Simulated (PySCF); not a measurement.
pentane (C₅H₁₂), SMILES CCCCC. Atoms are numbered in the order given.

```xyz
17

C      2.3725     0.5260     0.3226
C      0.9885    -0.0992     0.4918
C      0.0904     0.0899    -0.7338
C     -1.2863    -0.5773    -0.6320
C     -2.1886    -0.0048     0.4624
H      2.9066     0.0879    -0.5372
H      2.9992     0.3767     1.2161
H      2.2995     1.6120     0.1442
H      1.0920    -1.1802     0.6990
H      0.5010     0.3326     1.3827
H     -0.0420     1.1721    -0.9220
H      0.6156    -0.3068    -1.6213
H     -1.7976    -0.4829    -1.6057
H     -1.1507    -1.6619    -0.4672
H     -3.1825    -0.4798     0.4505
H     -1.7646    -0.1575     1.4675
H     -2.3362     1.0802     0.3277
```

The structure is a stationary point at B3LYP-D3(BJ)/def2-SVP. Other conformers were not sampled.

Level of theory: HF/def2-TZVP in PySCF.

Atomic charges (e):

```
atom  meta-Löwdin    IAO
----  -----------  -----
C1          -0.27  -0.35
C2          -0.14  -0.20
C3          -0.14  -0.20
C4          -0.14  -0.20
C5          -0.27  -0.35
H6           0.08   0.11
H7           0.09   0.12
H8           0.08   0.11
H9           0.07   0.10
H10          0.08   0.10
H11          0.07   0.10
H12          0.07   0.10
H13          0.08   0.11
H14          0.07   0.10
H15          0.09   0.12
H16          0.09   0.11
H17          0.08   0.11
```

Computed Mayer and Wiberg (Löwdin basis) orders of the bonds:
```csv
bond,Mayer,Wiberg
C1–C2,0.98,1.28
C2–C3,0.98,1.21
C3–C4,0.97,1.21
C4–C5,0.97,1.28
C1–H6,0.99,0.91
C1–H7,0.99,0.92
C1–H8,0.99,0.91
C2–H9,0.98,0.86
C2–H10,0.99,0.85
C3–H11,0.99,0.85
C3–H12,0.98,0.85
C4–H13,0.99,0.86
C4–H14,0.99,0.86
C5–H15,0.99,0.91
C5–H16,0.99,0.91
C5–H17,0.99,0.91
```
